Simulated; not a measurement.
`C[Se][SiH2]O` + ethylene → `C=C[Se][SiH2]O` + CH₄  (formal exchange of groups at the Se–C bond)

Gas-phase electronic energies from the program, PBE0-D4/def2-TZVP geometries. CCSD(T)/CBS is the MP2 limit (def2-TZVPP, def2-QZVPP) plus CCSD(T) − MP2 in def2-TZVPP, frozen cores. This one scheme is used for every species. DFT in def2-TZVPP. For Se outer-core shells are correlated without core-valence functions, which leaves a few kJ/mol of doubt a bond. Scalar relativity is left out up to krypton. Each species was taken in one conformer, which may not be the lowest.

```csv
species,PBE0-D4 energy (Eh)
`C[Se][SiH2]O`,-2807.58416
`C=C`,-78.51511
`C=C[Se][SiH2]O`,-2845.63303
CH₄,-40.47612
```

(1) Work out ΔE.

Largest T1 diagnostic among the species: 0.011.

Results:

(1) ΔE = (-2845.63303) + (-40.47612) − (-2807.58416) − (-78.51511) = -0.00988 Eh = -6.2 kcal/mol. CCSD(T)/CBS gives -5.2 kcal/mol.

In def2-TZVPP, CCSD(T) changes the Hartree–Fock value by −3.6 kcal/mol (the triples alone add −0.8 kcal/mol) and MP2 changes it by −4.8 kcal/mol. From PBE to PBE0 (25 % exact exchange), in def2-TZVPP and without D4, ΔE moves by +0.8 kcal/mol.

Wall-clock times of runs on species here (5 to 11 atoms): PBE0-D4/def2-TZVPP single point (4 runs), 0.25 to 3.3 s each; CCSD(T)/def2-TZVPP single point (4 runs), 0.55 s to 4 min each. They ran on 2 to 4 threads of AMD EPYC 7R13 or Arm Neoverse V2 (where recorded). Some hosts were shared, so the times are rough. The program was a development build.
